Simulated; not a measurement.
Bh5+, 102 electrons, occupied as [Rn] 5f14 6d2 (the NIST ground configuration). Calculated with a radial shooting solver on a logarithmic mesh with Libxc functionals: scalar-relativistic Kohn-Sham, PBEsol, spin-polarised, spherical densities, finite nucleus; open shells are filled with parallel spins first (spin-orbit coupling, left out, can overturn this in heavy ions); Fermi nuclear charge, rms radius 5.97 fm (estimated from 0.836 A^(1/3) + 0.57 fm).

Radial electron density D(r) = 4 pi r^2 rho(r):

r (bohr)  D(r) (e/bohr)  spin D(r)
0.001172          60.55  -0.000182
0.001588          81.12  -0.000237
0.002153          105.0  -0.000296
0.002941          130.5  -0.000353
0.003986          151.8  -0.000398
0.005402          163.7  -0.000442
0.007321          161.6  -0.000534
0.009922          148.6  -0.000770
0.01345           139.8   -0.00111
0.01822           155.7  -0.000671
0.0247            196.0    0.00386
0.03347           220.8     0.0194
0.04536           196.9     0.0509
0.06197           175.2     0.0826
0.08399           209.1     0.0639
0.1138            203.9   -0.00462
0.1543            148.5     0.0199
0.2091            163.3      0.133
0.2834            139.4     0.0396
0.384             71.51     0.0699
0.5205            65.82      0.306
0.7054            51.61    -0.0172
0.956             28.72      0.234
1.296             14.59       1.36
1.77              4.891       1.46
2.399            0.9618      0.587
3.251            0.1005     0.0882
4.406          0.003887    0.00381

D(r) has 5 maxima, at r = 0.00604, 0.0335, 0.0970, 0.228, 0.529 bohr, and minima at 0.0133, 0.0595, 0.166, 0.447 bohr, inside which lie 1.79, 10.60, 30.28, 63.01 electrons.

Cost: the calculation behind this took 0.29 s on one thread (processor not recorded).
